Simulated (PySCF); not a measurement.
Changes within a family of molecules, several properties at once.

PySCF, CAM-B3LYP/def2-SVPD, density fitting, gas phase; each molecule at its own GFN2-xTB geometry, one conformer. Singlet excitations by full TDDFT with frozen cores and triplets by Tamm–Dancoff TDDFT. 

Torsions of the conformers computed, which needn't be the lowest (atom-mapped SMILES):
- `[CH3:1][c:2]1[cH:3][p:4][c:5]([CH:6]=[O:7])[p:8][cH:9]1`: P4–C5–C6–O7 1°

Reference: `Cc1cpcpc1`, with HOMO energy -8.34 eV, LUMO energy -0.95 eV, lowest singlet excitation 4.25 eV, lowest triplet excitation 2.93 eV, mean polarisability 106.2 au and dipole moment 1.86 D.

Changes against it:

```
     molecule             change  Δ HOMO energy (eV)  Δ LUMO energy (eV)  Δ lowest singlet excitation (eV)  Δ lowest triplet excitation (eV)  Δ mean polarisability (au)  Δ dipole moment (D)
   Cc1cpcpc1F    H replaced by F               +0.07               -0.15                             -0.06                             -0.14                        +0.8                -0.38
  Cc1cpcpc1Cl   H replaced by Cl               +0.15               -0.30                             -0.13                             -0.22                       +15.0                -0.35
Cc1cpc(Cl)pc1   H replaced by Cl                0.00               -0.29                             -0.26                             -0.12                       +15.8                +1.69
   Cc1cpcpc1C  H replaced by CH3               +0.33               +0.14                             -0.02                             -0.09                       +13.4                +0.38
 Cc1cpc(F)pc1    H replaced by F               -0.16               -0.27                             -0.14                             -0.07                        +0.8                +1.68
```

Rows whose labels were lost:

```json
{"row": "P", "Δ HOMO energy (eV)": "-0.41", "Δ LUMO energy (eV)": "-0.99", "Δ lowest singlet excitation (eV)": "-0.24", "Δ lowest triplet excitation (eV)": "-0.27", "Δ mean polarisability (au)": "+17.4", "Δ dipole moment (D)": "+2.02"}
{"row": "Q", "Δ HOMO energy (eV)": "-0.05", "Δ LUMO energy (eV)": "-0.11", "Δ lowest singlet excitation (eV)": "-0.16", "Δ lowest triplet excitation (eV)": "-0.04", "Δ mean polarisability (au)": "+29.3", "Δ dipole moment (D)": "+0.47"}
{"row": "R", "Δ HOMO energy (eV)": "-0.37", "Δ LUMO energy (eV)": "-0.82", "Δ lowest singlet excitation (eV)": "-0.86", "Δ lowest triplet excitation (eV)": "-0.15", "Δ mean polarisability (au)": "+17.1", "Δ dipole moment (D)": "+3.16"}
```

Q: Which row belongs to which of `Cc1cpcpc1C#N` (H replaced by CN), `Cc1cpc([SiH3])pc1` (H replaced by SiH3) and `Cc1cpc(C=O)pc1` (H replaced by CHO)?

A: P = `Cc1cpcpc1C#N`, Q = `Cc1cpc([SiH3])pc1` and R = `Cc1cpc(C=O)pc1`. P and Q are told apart most clearly by the mean polarisability (+17.4 against +29.3 au); P and R are told apart most clearly by the dipole moment (+2.02 against +3.16 D); Q and R are told apart most clearly by the dipole moment (+0.47 against +3.16 D).

Q: Fit a straight line for the change of the HOMO energy against that of the LUMO energy over the labelled rows, and test it on P, Q and R.

A: Over the 5 labelled rows the slope is 0.739 eV/eV, the intercept +0.21 eV, r = 0.76 and the standard error 0.14 eV. P: predicted -0.52, computed -0.41 eV; Q: predicted +0.13, computed -0.05 eV; R: predicted -0.40, computed -0.37 eV. The mean miss is 0.11 eV, against 0.35 eV for guessing the labelled rows' mean: the line carries over to these rows.

Cost: 9 timed runs behind this (TDDFT CAM-B3LYP/def2-SVPD; inputs of 13 to 16 atoms) needed 37 s to 2.4 min of wall time each (median 73 s), on one thread of Arm Neoverse V1 or Arm Neoverse V2 (where recorded). Some hosts were shared with other jobs, which can slow a run.
